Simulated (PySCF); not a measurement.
HS₂, charge -1, singlet, at a GFN2-xTB geometry (a state made from the parent by changing its charge) (in this run its highest filled SCF level lies above zero, so its values depend strongly on the basis, on diffuse functions most of all). Base run: DF-M062X/STO-3G (PySCF).

The PySCF input:
```python
from pyscf import gto, scf, dft

mol = gto.Mole()
mol.atom = '''
    S     0.948766   -0.464055   -0.020366
    S    -0.842986    0.498437    0.018662
    H    -1.692474   -0.550123    0.027260
'''
mol.basis = 'sto-3g'
mol.charge = -1
mol.spin = 0
mol.verbose = 5
mol.build()

mf = dft.RKS(mol)
mf.xc = 'm062x'
mf = mf.density_fit(auxbasis='def2-universal-jkfit')
mf.kernel()
```

Each row names what was changed in the base input (with any setting that the change needs).

```csv
change,basis functions,E (Eh),HOMO (eV),HOMO-LUMO gap (eV)
base,19,-787.98753,6.57,9.67
basis = 3-21G,28,-792.99184,-0.16,7.27
basis = 6-31G*,38,-796.92504,-0.20,7.07
basis = cc-pVDZ,41,-796.96711,0.13,7.09
basis = 6-311G**,58,-797.00329,-0.72,6.52
basis = pc-2,82,___,-0.60,___
basis = cc-pVTZ,82,___,___,___
basis = pcseg-2,82,-797.02721,-0.53,6.28
basis = def2-TZVPP,___,___,___,___
basis = def2-TZVPD,101,-797.01919,-0.80,4.33
basis = aug-cc-pVTZ,123,-797.03097,-0.80,3.89
basis = cc-pVQZ,148,-797.03262,-0.60,6.37
basis = def2-QZVP,170,-797.04326,-0.65,6.17
```

Question: Some entries are withheld; supply them.

Answer: 
- basis = pc-2, E (Eh): -797.02894
- basis = pc-2, HOMO-LUMO gap (eV): 6.35
- basis = cc-pVTZ, E (Eh): -797.02193
- basis = cc-pVTZ, HOMO (eV): -0.40
- basis = cc-pVTZ, HOMO-LUMO gap (eV): 6.79
- basis = def2-TZVPP, basis functions: 98
- basis = def2-TZVPP, E (Eh): -797.01103
- basis = def2-TZVPP, HOMO (eV): -0.41
- basis = def2-TZVPP, HOMO-LUMO gap (eV): 6.83

Totals compare only among sets that treat the same electrons; sets with core potentials leave the core out.
